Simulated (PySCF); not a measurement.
PySCF input for Si(Cl)2(Me)(NH2) (CH5Cl2NSi), SMILES [Si](C)(Cl)(N)Cl, PBE/def2-TZVP. Coordinates come from a PBE0-D3(BJ)/def2-SVP optimisation. One conformer was computed; it need not be the lowest.

```python
import numpy as np
from pyscf import gto, scf, dft, lo
from pyscf.data import radii
from pyscf.prop.polarizability import rks as pol

mol = gto.M(
    atom='''
    C     1.65058478   -1.17653912    0.34296922
    Si    0.03550291   -0.35195153   -0.02925249
    N    -1.16894027   -1.48970146   -0.44839986
    Cl    0.37944004    1.07806351   -1.50152889
    Cl   -0.67730319    0.67669630    1.61223606
    H     1.53032380   -1.89202526    1.16974838
    H     2.02082025   -1.71599993   -0.54280028
    H     2.40528299   -0.42808313    0.62450736
    H    -2.14010625   -1.19836547   -0.47986840
    H    -0.97061482   -2.18197676   -1.16309048
    ''',
    basis='def2-TZVP',
    charge=0,
    spin=0,
    max_memory=1600,
    verbose=4,
)
mf = dft.RKS(mol, xc='pbe').density_fit(auxbasis='def2-universal-jkfit')
mf.grids.level = 3
mf.conv_tol = 1e-10
mf.max_cycle = 100
mf.kernel()
mf.analyze()

dm = mf.make_rdm1()
dma, dmb = (dm[0], dm[1]) if dm.ndim == 3 else (dm / 2, dm / 2)
S, Zs, sl = mol.intor('int1e_ovlp'), mol.atom_charges(), mol.aoslice_by_atom()[:, 2:]
def atom_sum(d, blocks=sl):
    return np.array([d[p0:p1].sum() for p0, p1 in blocks])
pop = {'Mulliken': (atom_sum(np.diag(dma @ S)), atom_sum(np.diag(dmb @ S)))}
for name, c in (('lowdin', lo.orth_ao(mol, 'lowdin', pre_orth_ao=None)), ('meta_lowdin', lo.orth_ao(mol, 'meta_lowdin'))):
    c = S @ c
    pop[name] = (atom_sum(np.diag(c.T @ dma @ c)), atom_sum(np.diag(c.T @ dmb @ c)))
orbo = mf.mo_coeff[:, mf.mo_occ > 0]
c = S @ lo.vec_lowdin(lo.iao.iao(mol, orbo), S)
ref = lo.iao.reference_mol(mol).aoslice_by_atom()[:, 2:]
pop['IAO'] = (atom_sum(np.diag(c.T @ dma @ c), ref), atom_sum(np.diag(c.T @ dmb @ c), ref))
for name, (a, b) in pop.items():
    print(name, 'charges', (Zs - a - b).round(4), 'spin', (a - b).round(4))
PS, RS = (dma + dmb) @ S, (dma - dmb) @ S
mayer = np.array([[(PS[a:b, c:d] * PS[c:d, a:b].T + RS[a:b, c:d] * RS[c:d, a:b].T).sum() for c, d in sl] for a, b in sl])
c = S @ lo.orth_ao(mol, 'lowdin', pre_orth_ao=None)
wa, wb = c.T @ dma @ c, c.T @ dmb @ c
wiberg = np.array([[2 * (wa[a:b, e:f]**2 + wb[a:b, e:f]**2).sum() for e, f in sl] for a, b in sl])
for i in range(mol.natm):
    for j in range(i):
        if max(mayer[i, j], wiberg[i, j]) > 0.1:
            print(f'bond order {mol.atom_symbol(j)}{j + 1}-{mol.atom_symbol(i)}{i + 1}: Mayer {mayer[i, j]:.3f}, Wiberg (Lowdin) {wiberg[i, j]:.3f}')
# multipoles about the centre of nuclear charge
Zn = np.array([gto.charge(mol.atom_pure_symbol(i)) for i in range(mol.natm)])
O = Zn @ mol.atom_coords() / Zn.sum()
R = mol.atom_coords() - O
with mol.with_common_orig(O):
    r, rr = mol.intor('int1e_r'), mol.intor('int1e_rr').reshape(3, 3, mol.nao, mol.nao)
dip = (Zs @ R - np.einsum('xij,ij->x', r, dma + dmb)) * 2.541746473
q2 = np.einsum('a,ax,ay->xy', Zs, R, R) - np.einsum('xyij,ij->xy', rr, dma + dmb)
quad = (1.5 * q2 - 0.5 * np.trace(q2) * np.eye(3)) * 1.3450342
print('dipole / D', dip.round(4), 'traceless quadrupole (Buckingham) / D A', quad.round(4))
# charges fitted to the electrostatic potential on shells of 1.4 to 2.0 van der Waals radii
rv = radii.VDW[Zn]
leb = dft.LebedevGrid.MakeAngularGrid(50)[:, :3]
pts = np.vstack([p for s in (1.4, 1.6, 1.8, 2.0) for i in range(mol.natm) for p in [mol.atom_coord(i) + s * rv[i] * leb]
                 for p in [p[(np.linalg.norm(p[:, None] - mol.atom_coords(), axis=2) >= s * rv - 1e-6).all(1)]]])
A = 1 / np.linalg.norm(pts[:, None] - mol.atom_coords(), axis=2)
V = A @ Zs - np.hstack([np.einsum('gij,ij->g', mol.intor('int1e_grids', grids=p), dma + dmb) for p in np.array_split(pts, 40)])
n = mol.natm
esp = np.linalg.solve(np.block([[A.T @ A, np.ones((n, 1))], [np.ones((1, n)), np.zeros((1, 1))]]), np.r_[A.T @ V, mol.charge])[:n]
print('ESP charges', esp.round(4))
p = pol.Polarizability(mf)
p.max_cycle_cphf = 60
try:
    alpha = p.polarizability()
except RuntimeError as err:
    print('polarisability failed:', err)
```

Output:

```
[...]
MO #132 energy= 2.00797340298      occ= 0
MO #133 energy= 2.01293304695877   occ= 0
MO #134 energy= 2.02011654410082   occ= 0
MO #135 energy= 2.05922389356519   occ= 0
MO #136 energy= 2.09092809053922   occ= 0
MO #137 energy= 2.13901214464521   occ= 0
MO #138 energy= 2.15729926518391   occ= 0
MO #139 energy= 2.17456626506293   occ= 0
MO #140 energy= 2.18568208128315   occ= 0
MO #141 energy= 2.20316937537561   occ= 0
MO #142 energy= 2.22282199189314   occ= 0
MO #143 energy= 2.2335021006324    occ= 0
MO #144 energy= 2.24642498996868   occ= 0
MO #145 energy= 2.25589206702577   occ= 0
MO #146 energy= 2.28659662048265   occ= 0
MO #147 energy= 2.30316682408716   occ= 0
MO #148 energy= 2.31366275537185   occ= 0
MO #149 energy= 2.33010884119808   occ= 0
MO #150 energy= 2.35814628410147   occ= 0
MO #151 energy= 2.38365907204961   occ= 0
MO #152 energy= 2.41783429763515   occ= 0
MO #153 energy= 2.46921690593534   occ= 0
MO #154 energy= 2.48487953718187   occ= 0
MO #155 energy= 2.51282299070766   occ= 0
MO #156 energy= 2.54353530381076   occ= 0
MO #157 energy= 2.56171204377281   occ= 0
MO #158 energy= 2.64550470641684   occ= 0
MO #159 energy= 2.67064356338753   occ= 0
MO #160 energy= 2.69557303642099   occ= 0
MO #161 energy= 2.77793223699328   occ= 0
MO #162 energy= 2.83298691944903   occ= 0
MO #163 energy= 2.88134943200128   occ= 0
MO #164 energy= 3.02254014399795   occ= 0
MO #165 energy= 3.05568099817816   occ= 0
MO #166 energy= 3.08983553581546   occ= 0
MO #167 energy= 3.14896539221681   occ= 0
MO #168 energy= 3.20117630045005   occ= 0
MO #169 energy= 3.24086316725612   occ= 0
MO #170 energy= 3.2690272343173    occ= 0
MO #171 energy= 3.31998467710154   occ= 0
MO #172 energy= 3.47342233675057   occ= 0
MO #173 energy= 3.50616003654475   occ= 0
MO #174 energy= 3.51891223595621   occ= 0
MO #175 energy= 4.02503966281493   occ= 0
MO #176 energy= 4.03474886881123   occ= 0
MO #177 energy= 4.1193105167434    occ= 0
MO #178 energy= 4.13029697856616   occ= 0
MO #179 energy= 4.17535645877505   occ= 0
MO #180 energy= 4.22149679590452   occ= 0
MO #181 energy= 4.27079977944823   occ= 0
MO #182 energy= 4.32939570889904   occ= 0
MO #183 energy= 4.60286409217843   occ= 0
MO #184 energy= 4.6342452931371    occ= 0
MO #185 energy= 4.7541324523564    occ= 0
MO #186 energy= 4.92947105852451   occ= 0
MO #187 energy= 4.93416691117417   occ= 0
MO #188 energy= 5.17758494384826   occ= 0
MO #189 energy= 5.54561314547822   occ= 0
MO #190 energy= 6.15973986335417   occ= 0
MO #191 energy= 6.28387445261397   occ= 0
MO #192 energy= 6.51248800331477   occ= 0
MO #193 energy= 10.5571159807273   occ= 0
MO #194 energy= 10.5738557963728   occ= 0
MO #195 energy= 10.5914401624488   occ= 0
MO #196 energy= 10.6067951276843   occ= 0
MO #197 energy= 10.6633413563894   occ= 0
MO #198 energy= 10.910734054327    occ= 0
MO #199 energy= 11.6330568650983   occ= 0
MO #200 energy= 21.9148984794049   occ= 0
MO #201 energy= 24.7240539026098   occ= 0
MO #202 energy= 24.8679511304141   occ= 0
MO #203 energy= 31.3879294470821   occ= 0
 ** Mulliken pop on meta-lowdin orthogonal AOs  **
 ** Mulliken pop  **
pop of  0 C 1s            1.99985
pop of  0 C 2s            1.08870
pop of  0 C 3s            0.00195
pop of  0 C 4s            0.00289
pop of  0 C 5s            0.00023
pop of  0 C 2px           1.20596
pop of  0 C 2py           1.16000
pop of  0 C 2pz           1.14613
pop of  0 C 3px           0.00198
pop of  0 C 3py           0.00228
pop of  0 C 3pz           0.00262
pop of  0 C 4px           0.00065
pop of  0 C 4py           0.00037
pop of  0 C 4pz           0.00039
pop of  0 C 3dxy          0.00127
pop of  0 C 3dyz          0.00114
pop of  0 C 3dz^2         0.00110
pop of  0 C 3dxz          0.00068
pop of  0 C 3dx2-y2       0.00078
pop of  0 C 4dxy          0.00042
pop of  0 C 4dyz          0.00040
pop of  0 C 4dz^2         0.00013
pop of  0 C 4dxz          0.00043
pop of  0 C 4dx2-y2       0.00032
pop of  0 C 4f-3          0.00055
pop of  0 C 4f-2          0.00059
pop of  0 C 4f-1          0.00093
pop of  0 C 4f+0          0.00006
pop of  0 C 4f+1          0.00008
pop of  0 C 4f+2          0.00013
pop of  0 C 4f+3          0.00014
pop of  1 Si 1s           1.99998
pop of  1 Si 2s           1.99959
pop of  1 Si 3s           0.94093
pop of  1 Si 4s           0.00721
pop of  1 Si 5s           0.00037
pop of  1 Si 2px          1.99981
pop of  1 Si 2py          1.99980
pop of  1 Si 2pz          1.99979
pop of  1 Si 3px          0.68248
pop of  1 Si 3py          0.61769
pop of  1 Si 3pz          0.62049
pop of  1 Si 4px          0.00793
pop of  1 Si 4py          0.01229
pop of  1 Si 4pz          0.01400
pop of  1 Si 5px          0.00152
pop of  1 Si 5py          0.00123
pop of  1 Si 5pz          0.00060
pop of  1 Si 6px          0.00022
pop of  1 Si 6py          0.00013
pop of  1 Si 6pz          0.00007
pop of  1 Si 3dxy         0.01105
pop of  1 Si 3dyz         0.01279
pop of  1 Si 3dz^2        0.01437
pop of  1 Si 3dxz         0.01373
pop of  1 Si 3dx2-y2      0.00918
pop of  1 Si 4dxy         0.00348
pop of  1 Si 4dyz         0.00409
pop of  1 Si 4dz^2        0.00214
pop of  1 Si 4dxz         0.00205
pop of  1 Si 4dx2-y2      0.00226
pop of  1 Si 4f-3         0.00077
pop of  1 Si 4f-2         0.00155
pop of  1 Si 4f-1         0.00150
pop of  1 Si 4f+0         0.00081
pop of  1 Si 4f+1         0.00045
pop of  1 Si 4f+2         0.00055
pop of  1 Si 4f+3         0.00067
pop of  2 N 1s            1.99989
pop of  2 N 2s            1.33986
pop of  2 N 3s            0.00244
pop of  2 N 4s            0.00214
pop of  2 N 5s            0.00015
pop of  2 N 2px           1.29123
pop of  2 N 2py           1.45183
pop of  2 N 2pz           1.58865
pop of  2 N 3px           0.00175
pop of  2 N 3py           0.00985
pop of  2 N 3pz           0.01501
pop of  2 N 4px           0.00086
pop of  2 N 4py           0.00106
pop of  2 N 4pz           0.00078
pop of  2 N 3dxy          0.00177
pop of  2 N 3dyz          0.00262
pop of  2 N 3dz^2         0.00186
pop of  2 N 3dxz          0.00059
pop of  2 N 3dx2-y2       0.00053
pop of  2 N 4dxy          0.00016
pop of  2 N 4dyz          0.00030
pop of  2 N 4dz^2         0.00020
pop of  2 N 4dxz          0.00011
pop of  2 N 4dx2-y2       0.00034
pop of  2 N 4f-3          0.00037
pop of  2 N 4f-2          0.00026
pop of  2 N 4f-1          0.00057
pop of  2 N 4f+0          0.00021
pop of  2 N 4f+1          0.00024
pop of  2 N 4f+2          0.00025
pop of  2 N 4f+3          0.00030
pop of  3 Cl 1s           1.99999
pop of  3 Cl 2s           1.99963
pop of  3 Cl 3s           1.87227
pop of  3 Cl 4s           0.00227
pop of  3 Cl 5s           0.00023
pop of  3 Cl 2px          1.99989
pop of  3 Cl 2py          1.99988
pop of  3 Cl 2pz          1.99988
pop of  3 Cl 3px          1.91575
pop of  3 Cl 3py          1.75937
pop of  3 Cl 3pz          1.73670
pop of  3 Cl 4px          0.00165
pop of  3 Cl 4py          0.00154
pop of  3 Cl 4pz          0.00170
pop of  3 Cl 5px          0.00019
pop of  3 Cl 5py          0.00055
pop of  3 Cl 5pz          0.00044
pop of  3 Cl 6px          0.00014
pop of  3 Cl 6py          0.00012
pop of  3 Cl 6pz          0.00010
pop of  3 Cl 3dxy         0.00226
pop of  3 Cl 3dyz         0.00832
pop of  3 Cl 3dz^2        0.00372
pop of  3 Cl 3dxz         0.00204
pop of  3 Cl 3dx2-y2      0.00281
pop of  3 Cl 4dxy         0.00021
pop of  3 Cl 4dyz         0.00050
pop of  3 Cl 4dz^2        0.00040
pop of  3 Cl 4dxz         0.00021
pop of  3 Cl 4dx2-y2      0.00026
pop of  3 Cl 4f-3         0.00011
pop of  3 Cl 4f-2         0.00025
pop of  3 Cl 4f-1         0.00054
pop of  3 Cl 4f+0         0.00018
pop of  3 Cl 4f+1         0.00009
pop of  3 Cl 4f+2         0.00043
pop of  3 Cl 4f+3         0.00010
pop of  4 Cl 1s           1.99999
pop of  4 Cl 2s           1.99963
pop of  4 Cl 3s           1.86331
pop of  4 Cl 4s           0.00165
pop of  4 Cl 5s           0.00022
pop of  4 Cl 2px          1.99989
pop of  4 Cl 2py          1.99989
pop of  4 Cl 2pz          1.99988
pop of  4 Cl 3px          1.87802
pop of  4 Cl 3py          1.83766
pop of  4 Cl 3pz          1.68029
pop of  4 Cl 4px          0.00181
pop of  4 Cl 4py          0.00148
pop of  4 Cl 4pz          0.00191
pop of  4 Cl 5px          0.00020
pop of  4 Cl 5py          0.00028
pop of  4 Cl 5pz          0.00037
pop of  4 Cl 6px          0.00013
pop of  4 Cl 6py          0.00011
pop of  4 Cl 6pz          0.00012
pop of  4 Cl 3dxy         0.00235
pop of  4 Cl 3dyz         0.00673
pop of  4 Cl 3dz^2        0.00491
pop of  4 Cl 3dxz         0.00416
pop of  4 Cl 3dx2-y2      0.00155
pop of  4 Cl 4dxy         0.00026
pop of  4 Cl 4dyz         0.00038
pop of  4 Cl 4dz^2        0.00039
pop of  4 Cl 4dxz         0.00032
pop of  4 Cl 4dx2-y2      0.00019
pop of  4 Cl 4f-3         0.00006
pop of  4 Cl 4f-2         0.00038
pop of  4 Cl 4f-1         0.00051
pop of  4 Cl 4f+0         0.00024
pop of  4 Cl 4f+1         0.00029
pop of  4 Cl 4f+2         0.00022
pop of  4 Cl 4f+3         0.00007
pop of  5 H 1s            0.84647
pop of  5 H 2s            0.00382
pop of  5 H 3s            0.00251
pop of  5 H 2px           0.00010
pop of  5 H 2py           0.00025
pop of  5 H 2pz           0.00033
pop of  6 H 1s            0.85122
pop of  6 H 2s            0.00361
pop of  6 H 3s            0.00240
pop of  6 H 2px           0.00020
pop of  6 H 2py           0.00016
pop of  6 H 2pz           0.00035
pop of  7 H 1s            0.84354
pop of  7 H 2s            0.00411
pop of  7 H 3s            0.00255
pop of  7 H 2px           0.00033
pop of  7 H 2py           0.00026
pop of  7 H 2pz           0.00006
pop of  8 H 1s            0.73950
pop of  8 H 2s            0.00558
pop of  8 H 3s            0.00416
pop of  8 H 2px           0.00056
pop of  8 H 2py           0.00070
pop of  8 H 2pz           0.00097
pop of  9 H 1s            0.74339
pop of  9 H 2s            0.00501
pop of  9 H 3s            0.00404
pop of  9 H 2px           0.00014
pop of  9 H 2py           0.00095
pop of  9 H 2pz           0.00122
 [note: PySCF takes these on meta-Lowdin orbitals]
 ** Mulliken atomic charges  **
charge of    0C =     -0.62316
charge of    1Si =      1.01243
charge of    2N =     -0.71615
charge of    3Cl =     -0.31475
charge of    4Cl =     -0.28985
charge of    5H =      0.14652
charge of    6H =      0.14205
charge of    7H =      0.14914
charge of    8H =      0.24853
charge of    9H =      0.24525
Dipole moment(X, Y, Z, Debye): -0.00893, -2.35129, -0.76184
Mulliken charges [-0.4469  0.5594 -0.5496 -0.2342 -0.2265  0.1448  0.1345  0.1483  0.2384
  0.2317] spin [0. 0. 0. 0. 0. 0. 0. 0. 0. 0.]
lowdin charges [-0.4447 -0.5315 -0.2292  0.2119  0.2443  0.1402  0.1387  0.1419  0.1644
  0.1641] spin [0. 0. 0. 0. 0. 0. 0. 0. 0. 0.]
meta_lowdin charges [-0.6232  1.0124 -0.7162 -0.3148 -0.2899  0.1465  0.1421  0.1491  0.2485
  0.2452] spin [0. 0. 0. 0. 0. 0. 0. 0. 0. 0.]
IAO charges [-0.7589  1.1634 -0.8432 -0.3354 -0.3102  0.1753  0.1703  0.1783  0.282
  0.2783] spin [0. 0. 0. 0. 0. 0. 0. 0. 0. 0.]
bond order C1-Si2: Mayer 1.020, Wiberg (Lowdin) 1.229
bond order Si2-N3: Mayer 1.225, Wiberg (Lowdin) 1.565
bond order Si2-Cl4: Mayer 1.162, Wiberg (Lowdin) 1.764
bond order Si2-Cl5: Mayer 1.170, Wiberg (Lowdin) 1.790
bond order C1-H6: Mayer 0.935, Wiberg (Lowdin) 0.890
bond order C1-H7: Mayer 0.933, Wiberg (Lowdin) 0.889
bond order Si2-H7: Mayer 0.028, Wiberg (Lowdin) 0.100
bond order C1-H8: Mayer 0.939, Wiberg (Lowdin) 0.890
bond order Si2-H9: Mayer 0.026, Wiberg (Lowdin) 0.103
bond order N3-H9: Mayer 0.912, Wiberg (Lowdin) 0.943
bond order Si2-H10: Mayer 0.026, Wiberg (Lowdin) 0.102
bond order N3-H10: Mayer 0.910, Wiberg (Lowdin) 0.943
dipole / D [-0.0089 -2.3513 -0.7618] traceless quadrupole (Buckingham) / D A [[ 4.2226  0.1151  3.8097]
 [ 0.1151 -0.0422  4.9503]
 [ 3.8097  4.9503 -4.1804]]
ESP charges [-0.5784  0.5029 -0.882  -0.1954 -0.1378  0.1878  0.189   0.1609  0.3676
  0.3855]
Isotropic polarizability 68.3707819691
Polarizability anisotropy 4.33031200435
 [note: PySCF takes this from the diagonal elements alone, in the input axes; it leaves out xy = -1.13, xz = -3.24 and yz = -1.22 bohr^3, so the true, rotation-invariant anisotropy is larger]
```

Self-consistency was reached.

Cost: very roughly 2.1 core-minutes.
